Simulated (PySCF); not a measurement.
**MAt for M along the fifth-period p block**

PBE0 with double-zeta basis sets in PySCF, for the lowest determinant that a PBE0 search found; no spin–orbit coupling. De refers to high-spin ground-configuration atoms. A positive dipole means M(−)At(+).

| M | basis | state (unpaired electrons) | Re (Å) | ωe (cm⁻¹) | De (eV) | μ (D) |
| --- | --- | --- | --- | --- | --- | --- |
| In | def2-SVP | singlet (closed shell) | 2.873 | 153 | 3.41 | -3.39 |
| Sn | def2-SVP | doublet (π ↑) | 2.820 | 171 | 2.81 | -2.03 |
| Sb | def2-SVP | triplet (π ↑↑) | 2.793 | 181 | 2.13 | -1.19 |
| Te | def2-SVP | doublet (π ↑) | 2.762 | 189 | 1.95 | 0.12 |
| I | cc-pVDZ-PP | singlet (closed shell) | 2.784 | 189 | 1.78 | 0.71 |

The shortest bond is that of TeAt (2.762 Å), the longest that of InAt (2.873 Å).

The rows differ in basis set, which adds steps of its own.

The state changes along the series, so neighbouring rows are not always alike in their bonding.

These are scalar-relativistic numbers at best; spin–orbit coupling would shift them, the dissociation energy most. States were picked by a PBE0 search and need not be the measured ground states.
